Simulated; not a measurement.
Reactions of `CC[SiH2][SnH3]`.

Program: an electronic-structure code. Geometries: PBE0-D4/def2-TZVP. ΔE: electronic, gas phase. CCSD(T)/CBS adds triple-zeta CCSD(T) − MP2 to the extrapolated MP2 energy (def2 sets, frozen cores). This one scheme is used for every species. DFT in def2-TZVPP. B3LYP here is the variant with VWN-RPA as its local correlation; programs differ in this. Elements past krypton have def2 core potentials. For I, Sb, Sn, Te outer-core shells are correlated without core-valence functions, which leaves a few kJ/mol of doubt a bond. Each species was taken in one conformer, which may not be the lowest.

```
                                                                reaction  B3LYP-D4 (kcal/mol)
                                 `CC[SiH2][SnH3]` → `CC[SiH]` + `[SnH4]`                 61.6
                 `CC[SiH2][SnH3]` + `N#CN` → `N#[C][SnH3]` + `CC[SiH2]N`                -18.4
                    `CC[SiH2][SnH3]` + H₂Te → `CC[SiH2][TeH]` + `[SnH4]`                 -8.5
                          `CC[SiH2][SnH3]` + HI → `CC[SiH2]I` + `[SnH4]`                -14.5
       `CC[SiH2][SnH3]` + `C=C[SiH2]N` → `C=C[SiH2][SnH3]` + `CC[SiH2]N`                  0.6
                         `CC[SiH2][SnH3]` + H–F → `F[SiH2][SnH3]` + `CC`                -31.3
                        `CC[SiH2][SnH3]` + HCl → `Cl[SiH2][SnH3]` + `CC`                -23.9
           `CC[SiH2][SnH3]` + `C#CCCl` → `C#C[SiH2]CC` + `Cl[CH2][SnH3]`                 -2.5
   `CC[SiH2][SnH3]` + `O[Si]1(F)CO1` → `O[Si]1([SnH3])CO1` + `CC[SiH2]F`                  2.9
`CC[SiH2][SnH3]` + `[CH3][SbH][OH]` → `CC[O][SbH][CH3]` + `[SiH3][SnH3]`                 15.2
```

(1) Give the CCSD(T)/CBS values in the same order. (Best estimate.)

Largest T1 diagnostic: 0.014, for `O[Si]1([SnH3])CO1`.

Answers

(1) The program gave: 64.1, -22.7, -8.6, -14.9, 0.6, -29.0, -23.0, -4.5, 3.8, 17.2 kcal/mol.

Wall times of runs on species here (2 to 14 atoms): PBE0-D4/def2-TZVPP single point (26 runs), 0.15 to 6.5 s each on 2 to 4 threads, plus one NVIDIA H100 GPU for 2 of the runs; PBE0-D4/def2-TZVP vibrational analysis (20 runs), 1.2 s to 5.3 min each on 2 to 4 threads, plus one NVIDIA H100 GPU for one of the runs. They ran on various AMD EPYC, Arm Neoverse and Intel Xeon processors (where recorded). Some hosts and some GPUs were shared, so the times are rough. The program was a development build.
